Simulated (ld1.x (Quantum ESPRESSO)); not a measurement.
**Configuration tests for gallium (ultrasoft)**

- Element: Ga
- Generator: ld1.x (Quantum ESPRESSO) 7.5
- Type: ultrasoft
- Functional: revPBE
- Relativity: non-relativistic
- Frozen core: [Ar] 3d10
- Valence charge: 3
- Reference configuration: 4s2 4p1
- Partial waves: 4s (bound): rcut 1.50, rcutus 2.05 bohr; 4s channel at -0.15 Ry: rcut 1.50, rcutus 2.05 bohr; 4p (bound): rcut 1.85, rcutus 2.20 bohr; 4p channel at 1.7 Ry: rcut 1.85, rcutus 2.20 bohr; 4d channel at -0.1 Ry: rc 1.95 bohr
- Local potential: the d channel
- Core correction: none
- Augmentation charge: built from norm-conserving waves at rcut, not smoothed further

Energies are relative to the spin-unpolarised reference configuration 4s2 4p1; without spin polarisation the order of configurations can differ from experiment. Not all tests gave a result: 1 of 7 tests not solved or not reliable. Left out of the table: 4s1 4p2 (pseudo-atom not self-consistent, printed error +14 meV).

Its overlap operator is not positive definite in a basis up to 400 Ry (lowest eigenvalue s -0.61, p -2.07), so the file is unfit for use: the generalised eigenproblem breaks down once the basis is large enough, and its test numbers describe a broken file.

```csv
valence configuration,charge,ΔE all-electron (eV),error AE − PS (meV)
4s2 4p0,+1,5.658,+0.7
4s1 4p0,+2,26.274,-25
4s2 4p0.5,+0.5,2.021,+0.2
4s1 4p1,+1,12.680,-9.8
4s2 4p1.3,-0.3,-0.531,+0.2
4s0 4p3,0,12.691,+73
```

Levels in the configuration 4s2 4p1.3:

```tsv
level	all-electron (eV)	pseudo (eV)
4s	-6.860	-6.856
4p	-1.013	-1.014
```

The ghost test of this file was not conclusive.

The run behind this needed 1.7 s (wall time) on one thread (processor not recorded).
